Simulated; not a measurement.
Values are calculated unless marked as measured or tabulated.
Rn XXII, 65 electrons, occupied as [Kr] 4d10 4f14 5s2 5p3.

Code: a radial shooting solver on a logarithmic mesh with Libxc functionals. Model: scalar-relativistic Kohn-Sham, LB94 model potential, spin-polarised, spherical densities, finite nucleus; open shells are filled with parallel spins first (spin-orbit coupling, left out, can overturn this in heavy ions); Fermi nuclear charge, rms radius 5.6915 fm.

Energy parts (Ry):
part                    energy
kinetic             53743.5708
electron-nucleus  -115031.3871
Hartree             15326.1716
(The LB94 potential has no energy functional, so no total or exchange-correlation energy is given.)

Orbitals (lengths in bohr, moments of r in powers of bohr; <r^-3> diverges for s and p1/2; r(max) is where P^2 peaks; r(90%) holds 90 % of the orbital's charge):
orbital  occ.  eigenvalue (Ry)    r(max)  <r^-3>  r(90%)
1s up       1        -7304.670  0.009120       -  0.0276
1s down     1        -7304.665  0.009120       -  0.0276
2s up       1        -1362.847   0.05336       -  0.0983
2s down     1        -1362.812   0.05336       -  0.0983
2p up       3        -1162.380   0.04485   36080  0.0945
2p down     3        -1162.330   0.04485   36080  0.0945
3s up       1        -362.6966    0.1506       -   0.239
3s down     1        -362.6569    0.1506       -   0.239
3p up       3        -305.9616    0.1517    8533   0.247
3p down     3        -305.9229    0.1517    8532   0.247
3d up       5        -251.5103    0.1236    1005   0.232
3d down     5        -251.4786    0.1236    1005   0.232
4s up       1        -113.9219    0.3367       -   0.508
4s down     1        -113.8794    0.3368       -   0.509
4p up       3        -95.30843    0.3567    2167   0.548
4p down     3        -95.28688    0.3568    2162   0.549
4d up       5        -74.80835    0.3605   230.9   0.583
4d down     5        -74.80772    0.3608   230.3   0.584
4f up       7        -52.45955    0.3165   50.67   0.613
4f down     7        -52.46528    0.3167   50.52   0.614
5s up       1        -48.83381    0.6937       -    1.00
5s down     1        -48.86309    0.6920       -   0.997
5p up       3        -42.53350    0.7557   599.1    1.09
5p down     0        -42.49800    0.7527   611.0    1.09

The highest occupied level is 5p up at -578.70 eV. Spin moment in Bohr magnetons: 3.

The calculation behind this took 0.42 s of wall time on one thread (processor not recorded).
